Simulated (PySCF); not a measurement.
# Computed vibrations of [Ra(CH3)3]−

[Ra(CH3)3]− (singlet). PySCF 2.14.0, RKS PBE0, Ra CRENBL with ECP78, C def2-SVP, H def2-SVP; non-relativistic Hamiltonian with scalar-relativistic core potentials where named; density fitting; no spin-orbit coupling. Central differences of gradients.

```xyz
13

Ra    0.0000    0.0000    0.0000
C     2.9341   -0.0083    0.0000
H     3.3869    0.5094   -0.8778
H     3.3869    0.5094    0.8778
H     3.4062   -1.0176    0.0000
C    -1.4598    2.5452    0.0000
H    -2.1346    2.6785   -0.8778
H    -2.1346    2.6785    0.8778
H    -0.8219    3.4587    0.0000
C    -1.4743   -2.5369    0.0000
H    -1.2523   -3.1878   -0.8778
H    -1.2523   -3.1878    0.8778
H    -2.5844   -2.4411    0.0000
```

Run from Python with OMP_NUM_THREADS=2. Where DIIS fails, smearing, a level shift and second-order steps follow.
It took 90 s on 2 threads of Arm Neoverse V1, on a shared host.

**Question.** What are the harmonic wavenumbers and infrared intensities?

**Answer.** Modes are labelled in C3h; negative numbers are unstable modes, those under 60 cm⁻¹ near the noise; a finer grid moves soft modes by up to 10 cm⁻¹.
```json
{"cm⁻¹": "-48", "km/mol": "–", "symmetry": "a''"}
{"cm⁻¹": "-45", "km/mol": "–", "symmetry": "e''"}
{"cm⁻¹": "-45", "km/mol": "–", "symmetry": "e''"}
{"cm⁻¹": "-23", "km/mol": "–", "symmetry": "a''"}
{"cm⁻¹": "59", "km/mol": "4.6", "symmetry": "e'"}
{"cm⁻¹": "59", "km/mol": "4.6", "symmetry": "e'"}
{"cm⁻¹": "221", "km/mol": "0.0", "symmetry": "a'"}
{"cm⁻¹": "227", "km/mol": "0.0", "symmetry": "e''"}
{"cm⁻¹": "227", "km/mol": "0.0", "symmetry": "e''"}
{"cm⁻¹": "232", "km/mol": "198.8", "symmetry": "a''"}
{"cm⁻¹": "242", "km/mol": "43.8", "symmetry": "e'"}
{"cm⁻¹": "242", "km/mol": "43.8", "symmetry": "e'"}
{"cm⁻¹": "268", "km/mol": "0.0", "symmetry": "a'"}
{"cm⁻¹": "337", "km/mol": "105.1", "symmetry": "e'"}
{"cm⁻¹": "337", "km/mol": "105.1", "symmetry": "e'"}
{"cm⁻¹": "1056", "km/mol": "4.0", "symmetry": "e'"}
{"cm⁻¹": "1056", "km/mol": "4.0", "symmetry": "e'"}
{"cm⁻¹": "1057", "km/mol": "0.0", "symmetry": "a'"}
{"cm⁻¹": "1421", "km/mol": "1.3", "symmetry": "e'"}
{"cm⁻¹": "1421", "km/mol": "1.3", "symmetry": "e'"}
{"cm⁻¹": "1421", "km/mol": "0.0", "symmetry": "a'"}
{"cm⁻¹": "1423", "km/mol": "0.0", "symmetry": "e''"}
{"cm⁻¹": "1423", "km/mol": "0.0", "symmetry": "e''"}
{"cm⁻¹": "1423", "km/mol": "7.0", "symmetry": "a''"}
{"cm⁻¹": "2918", "km/mol": "256.2", "symmetry": "e'"}
{"cm⁻¹": "2918", "km/mol": "256.2", "symmetry": "e'"}
{"cm⁻¹": "2923", "km/mol": "0.0", "symmetry": "a'"}
{"cm⁻¹": "2995", "km/mol": "0.0", "symmetry": "e''"}
{"cm⁻¹": "2995", "km/mol": "0.0", "symmetry": "e''"}
{"cm⁻¹": "2996", "km/mol": "358.0", "symmetry": "a''"}
{"cm⁻¹": "3004", "km/mol": "0.0", "symmetry": "a'"}
{"cm⁻¹": "3006", "km/mol": "159.7", "symmetry": "e'"}
{"cm⁻¹": "3006", "km/mol": "159.7", "symmetry": "e'"}
```

**Question.** Is this a minimum?

**Answer.** Probably not: 3 unstable, though so soft as to be near the noise (and 1 more above −25 cm⁻¹, within the noise); the lowest moves the atoms so:
```
Ra   0.00  0.00  0.01
C    0.00  0.00 -0.05
H    0.01  0.29  0.13
H   -0.01 -0.29  0.13
H    0.00  0.00 -0.36
C    0.00  0.00 -0.05
H   -0.25 -0.14  0.13
H    0.25  0.14  0.13
H    0.00  0.00 -0.36
C    0.00  0.00 -0.05
H    0.24 -0.15  0.13
H   -0.24  0.15  0.13
H    0.00  0.00 -0.36
```
